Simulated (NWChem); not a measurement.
```csv
,SMILES,formula,geometry optimised at
A,[F][Bi]([OH])[F],BiHOF2,PBE0/def2-SVP
B,C[O][Mg][Cl],CH3ClMgO,B3LYP/6-31G* (spherical d)
C,[MgH][O]C,CH4MgO,B3LYP/6-31G* (spherical d)
D,[F][Ge]([SH])([F])[F],GeHSF3,PBE0/def2-SVP
```

Task: Rank by lowest singlet excitation energy, lowest first, as NWChem gives it at B3LYP/def2-SVPD, TDA; def2 core potentials past Kr. Flexible species stand in one conformer each, which need not be the lowest.

Result: B (4.51 eV), C (5.01 eV), D (5.42 eV), A (6.09 eV)
